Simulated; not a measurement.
Charge is removed step by step from the 7s level of Fl, starting from [Rn] 5f14 6d10 7s2 7p2. Calculated with a radial shooting solver on a logarithmic mesh with Libxc functionals: scalar-relativistic Kohn-Sham, PBE, spin-unpolarised, spherical densities, point nucleus.

| removed (e) | E - E(0) (eV) | eigenvalue (eV) | E minus straight line (eV) |
|---|---|---|---|
| 0 | 0.000 | -15.819 | 0.000 |
| 0.125 | 2.038 | -16.822 | -0.465 |
| 0.25 | 4.204 | -17.853 | -0.803 |
| 0.375 | 6.500 | -18.908 | -1.010 |
| 0.5 | 8.929 | -19.986 | -1.084 |
| 0.625 | 11.494 | -21.083 | -1.022 |
| 0.75 | 14.197 | -22.197 | -0.822 |
| 0.875 | 17.040 | -23.328 | -0.482 |
| 1 | 20.026 | -24.474 | 0.000 |

Removing the whole electron costs 20.026 eV by Delta-SCF, against 15.819 eV from minus the eigenvalue at the starting occupation. Slater's transition state (half an electron removed) gives 19.986 eV. Integrating minus the eigenvalue over the occupation (Janak's theorem) gives 20.039 eV. In this scalar-relativistic scheme the density is built from large components alone, so the theorem holds only approximately. The mean slope of the eigenvalue, de/dn, is 8.66 eV per electron.

Run times: 9 timed runs behind this needed 0.22 to 0.25 s of wall time each (median 0.23 s), on one thread (processor not recorded).
